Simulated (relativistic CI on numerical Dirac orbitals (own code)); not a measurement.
**Sg XII: q coefficients and field-shift factors**

Calculated at this level of theory: Dirac-Coulomb-Breit CI, orbitals from a KLI potential per configuration, derivatives by finite differences, unscaled Slater integrals, QED left out (own radial code, finite nucleus).

Configurations in the expansion (outside the closed core [Xe] 4f14 5d10): 5f9.6s2.6p6, 5f11.6s.6p5, 5f11.6p6, 5f9.6p6.7s2. Levels of other configurations are missing.

With x = (α/α₀)² − 1 an excitation energy changes as ω = ω₀ + qx; K = 2q/ω₀ is the relative enhancement. Terms are leading LS components, so labels can repeat. The field-shift factor is F = δν/δ⟨r²⟩ for the transition from the lowest level.

Lowest level 5f9.6s2.6p6 6H°_15/2.

```tsv
Level	ω₀ (cm⁻¹)	q (cm⁻¹)	K	F (GHz/fm²)
5f9.6s2.6p6 4F°_9/2	12797.5	-2628	-0.411	1.24
5f9.6s2.6p6 4G°_11/2	14946.5	1441	0.193	3.02
5f9.6s2.6p6 4D°_3/2	23237.3	-4296	-0.37	2.4
5f9.6s2.6p6 6H°_13/2	24131.7	26140	2.17	13.3
5f9.6s2.6p6 6F°_11/2	32015.4	26880	1.68	14.8
5f9.6s2.6p6 6F°_7/2	33807.9	14620	0.865	10.8
5f9.6s2.6p6 6H°_15/2	33912.8	16660	0.982	11.6
5f9.6s2.6p6 2D°_5/2	34341.2	4462	0.26	7.37
5f9.6s2.6p6 6H°_9/2	34823.2	26830	1.54	15.4
5f9.6s2.6p6 4G°_7/2	35781.5	21890	1.22	13.8
5f9.6s2.6p6 4D°_1/2	41819.3	24230	1.16	15.6
5f9.6s2.6p6 6F°_5/2	42262.1	26770	1.27	16.6
5f9.6s2.6p6 4K°_17/2	44172.1	19400	0.878	14.3
```

At this charge energies of transitions that change n are usually good to better than 1 %, and those within a shell (Δn = 0) to a few per cent. Terms inside the open d or f shell come out 10 to 20 % too wide with unscaled integrals. Levels and lines within the n = 5 or 6 shells can be off by up to 10 % or somewhat more, and those that change n by about 2 %, since core polarisation is missing.
